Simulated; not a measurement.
A set of 12 reactions (carbene extrusion), with CCSD(T)/CBS values in kJ/mol:

```csv
reaction,ΔE
`C[C@H]1N[Si@H]1C` → `[CH2]` (triplet) + `C[SiH]1CN1`,447.8
`[BH2][Al]([CH3])[CH2]C` → `[BH2][Al]([CH3])[CH3]` + `[CH2]` (triplet),417.7
`OB([SiH3])CF` → `[CH]F` + `OB[SiH3]`,402.4
`CSC(F)[SiH3]` → `CS[SiH3]` + `[CH]F`,296.0
`CCC(O)S` → `[CH2]` (triplet) + `CC(O)S`,444.5
`BCCCCl` → `BCCCl` + `[CH2]` (triplet),436.9
`[CH3][GeH]([CH3])[C]#N` → `[CH3][GeH2][C]#N` + `[CH2]` (triplet),473.9
`CCC(C)Br` → `CC(C)Br` + `[CH2]` (triplet),437.8
`[CH3][GeH2][Se]C` → `[CH2]` (triplet) + `[CH3][GeH2][SeH]`,429.1
`C[O][GeH]([OH])[O]C` → `[CH2]` (triplet) + `C[O][GeH]([OH])[OH]`,378.9
`C[SiH2]C(=N)N` → `[CH2]` (triplet) + `N=C(N)[SiH3]`,483.6
`CB(O)CO` → `[CH2]` (triplet) + `OBCO`,474.6
```

Program: an electronic-structure code. Geometries: PBE0-D4/def2-TZVP. ΔE: electronic, gas phase. CBS: MP2 limit from def2 TZ/QZ plus the TZ coupled-cluster correction, frozen cores. This one scheme is used for every species. Functionals use def2-TZVPP. B3LYP here is the variant with VWN-RPA as its local correlation; programs differ in this. Triplets are unrestricted, without spin–orbit coupling. For Br, Ge, Se outer-core shells are correlated without core-valence functions, which leaves a few kJ/mol of doubt a bond. Scalar relativity is left out up to krypton. Each species was taken in one conformer, which may not be the lowest.

(1) Give the mean, mean absolute and largest difference (level minus CCSD(T)/CBS, kJ/mol) for: r2SCAN-D4, B3LYP-D4, ωB97X-V, ωB97M-V, B2PLYP, PBE, r2SCAN, B3LYP, HF/def2-TZVPP, SCS-MP2/def2-TZVPP, CCSD/def2-TZVPP, HF/def2-QZVPP, MP2/CBS(def2), CCSD/CBS(def2). (Best estimate.)

The largest T1 diagnostic in the set is 0.018, for `[CH]F` (customary mark 0.02).

CCSD(T)/CBS is a level of theory with its own doubt, and the functionals carry their triple-zeta basis error, so these figures describe this set and don't rank the functionals.

Answers

(1) The program gave:
| level | mean | mean absolute | largest |
| --- | --- | --- | --- |
| r2SCAN-D4 | -14.9 | 22.8 | -25.1 |
| B3LYP-D4 | -6.1 | 6.7 | -10.2 |
| ωB97X-V | 9.4 | 9.4 | 15.6 |
| ωB97M-V | 1.9 | 1.9 | 4.6 |
| B2PLYP | -9.1 | 9.1 | -12.9 |
| PBE | 1.4 | 3.4 | 15.1 |
| r2SCAN | -16.9 | 24.1 | -27.3 |
| B3LYP | -17.1 | 17.1 | -22.2 |
| HF/def2-TZVPP | -133.4 | 133.4 | -153.1 |
| SCS-MP2/def2-TZVPP | 1.8 | 1.8 | 4.0 |
| CCSD/def2-TZVPP | -20.6 | 20.6 | -23.9 |
| HF/def2-QZVPP | -133.6 | 133.6 | -153.3 |
| MP2/CBS(def2) | 15.5 | 15.5 | 26.9 |
| CCSD/CBS(def2) | -10.2 | 10.2 | -12.6 |

Wall times of runs on species here (3 to 15 atoms): PBE0-D4/def2-TZVPP single point (26 runs), 0.5 to 8.5 s each on 2 to 4 threads, plus one NVIDIA H100 GPU for 2 of the runs; CCSD(T)/def2-QZVPP single point (2 runs), 5.5 to 8.5 s each on 2 threads; MP2/def2-QZVPP single point (24 runs), 4.6 to 48 s each on 2 to 4 threads, plus one NVIDIA H100 GPU for 3 of the runs; PBE0-D4/def2-TZVP vibrational analysis (17 runs), 1.9 s to 7.1 min each on 2 to 4 threads, plus one NVIDIA H100 GPU for one of the runs. They ran on various AMD EPYC, Arm Neoverse and Intel Xeon processors (where recorded). Some hosts and some GPUs were shared with other jobs. The program was a development build.
